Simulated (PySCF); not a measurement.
Species: C5H4OS.
Bonds: S1–C2 (double), C2–C3, C3–C4 (aromatic), C4–C5 (aromatic), C5–C6 (aromatic), C6–O7 (aromatic), C3–O7 (aromatic). Hydrogens: H8 on C2; H9 on C4; H10 on C5; H11 on C6.

A GFN2-xTB structure was refined with PBE0-D3(BJ)/def2-SVP geometry optimisation, gas phase in PySCF 2.14.0. Its GFN2-xTB values:

```json
{"coordinate": "S1=C2", "GFN2-xTB": "1.631 Å"}
{"coordinate": "C2–C3", "GFN2-xTB": "1.415 Å"}
{"coordinate": "C2–H8", "GFN2-xTB": "1.086 Å"}
{"coordinate": "C3–C4", "GFN2-xTB": "1.386 Å"}
{"coordinate": "C3–O7", "GFN2-xTB": "1.359 Å"}
{"coordinate": "C4–C5", "GFN2-xTB": "1.402 Å"}
{"coordinate": "C4–H9", "GFN2-xTB": "1.070 Å"}
{"coordinate": "C5–C6", "GFN2-xTB": "1.370 Å"}
{"coordinate": "C5–H10", "GFN2-xTB": "1.070 Å"}
{"coordinate": "C6–O7", "GFN2-xTB": "1.332 Å"}
{"coordinate": "C6–H11", "GFN2-xTB": "1.073 Å"}
{"coordinate": "S1–C2–C3", "GFN2-xTB": "124.1°"}
{"coordinate": "C2–C3–C4", "GFN2-xTB": "131.3°"}
{"coordinate": "C2–C3–O7", "GFN2-xTB": "119.5°"}
{"coordinate": "C3–C4–C5", "GFN2-xTB": "106.3°"}
{"coordinate": "C3–O7–C6", "GFN2-xTB": "107.3°"}
{"coordinate": "C4–C3–O7", "GFN2-xTB": "109.2°"}
{"coordinate": "C4–C5–C6", "GFN2-xTB": "105.9°"}
{"coordinate": "C5–C6–O7", "GFN2-xTB": "111.2°"}
```

Question: How do these coordinates change at the PBE0-D3(BJ)/def2-SVP level?

Answer: 
```
coordinate  PBE0-D3(BJ)/def2-SVP (Å or °)  change
    C5–H10                          1.088  +0.018
     C4–H9                          1.088  +0.018
     C2–H8                          1.102  +0.016
    C6–H11                          1.088  +0.015
     C2–C3                          1.429  +0.014
     C4–C5                          1.415  +0.013
     C3–O7                          1.364  +0.005
     C3–C4                          1.381  -0.005
     C5–C6                          1.373  +0.003
     C6–O7                          1.334  +0.002
     S1=C2                          1.630  -0.001
  C2–C3–C4                          133.5    +2.2
  C2–C3–O7                          117.4    -2.1
  S1–C2–C3                          125.9    +1.8
  C3–O7–C6                          107.7    +0.4
  C5–C6–O7                          110.9    -0.3
  C4–C5–C6                          105.7    -0.2
  C3–C4–C5                          106.5    +0.2
  C4–C3–O7                          109.1    -0.1
```

The energy falls by 4.1 kJ/mol over 7 energy and gradient evaluations, the largest force component goes from 0.0120 to 2.6e-04 Eh/bohr, and the atoms move by 0.045 Å rms after alignment. Among the bonds, C4–H9 and C5–H10 change most and about equally (+0.018 Å). Bonds longer at the end by more than 0.005 Å: 6 of 11; shorter: 1. Rotational constants go from 7721, 1336, 1139 to 7806, 1302, 1116 MHz.

The run used 122 basis functions and 47 SCF cycles in all. Hardware: an Arm Neoverse V1 with one thread, no GPU (shared host). Cost: 32 s, 0.59 GiB resident at most.

PBE0-D3(BJ)/def2-SVP frequencies: not computed here. One conformer, not necessarily the lowest.

Shape of the structure used: `[S:1]=[CH:2][c:3]1[cH:4][cH:5][cH:6][o:7]1`: S1–C2–C3–C4 0°.
